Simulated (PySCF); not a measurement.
Species: Si(NCO)4, C4N4O4Si.
SMILES: `O=C=N[Si](N=C=O)(N=C=O)N=C=O`

The closed-shell ground state was solved at several levels (PySCF, density fitting, gas phase, non-relativistic). Geometry: PBE0-D3(BJ)/def2-SVP; no solvent, vibrations or thermal averaging.

```csv
level,basis functions,total energy (Eh),HOMO (eV),LUMO (eV),gap (eV),dipole (D)
KT2/pcSseg-1,228,-975.0984,-7.80,-1.54,6.26,0.02
PBE0/pcSseg-1,228,-961.1037,-9.15,-0.53,8.62,0.02
```

Problem. What might wB97X-D/def2-SVPD (276 basis functions) give for the same quantities?

Solution. Total energy -961.2221 Eh, HOMO -11.08 eV, LUMO 1.14 eV, gap 12.22 eV, dipole 0.02 D.

Problem. Over all these levels, which gives the widest orbital gap and which the narrowest?

Solution. wB97X-D/def2-SVPD (range-separated hybrid) has the widest, 12.22 eV, and KT2/pcSseg-1 (GGA) the narrowest, 6.26 eV. Functional and basis both differ between the two, so the spread mixes both effects.

Problem. How far do the dipole and the HOMO energy spread over the levels?

Solution. The dipole runs from 0.02 to 0.02 D (mean 0.02 D) and the HOMO from -11.08 to -7.80 eV.

Note: wB97X-D ran without an empirical dispersion term, which enters the total energy and its gradient alone.

Wall-clock times with 13 atoms in the input: KT2/pcSseg-1 NMR shielding, 54 s; PBE0/pcSseg-1 NMR shielding, 57 s; TDDFT wB97X-D/def2-SVPD, 1.8 min. They ran on 2 threads of Intel Xeon Platinum 8259CL. The times give a sense of scale, and aren't a controlled comparison. The hosts were shared, so the times are rough.
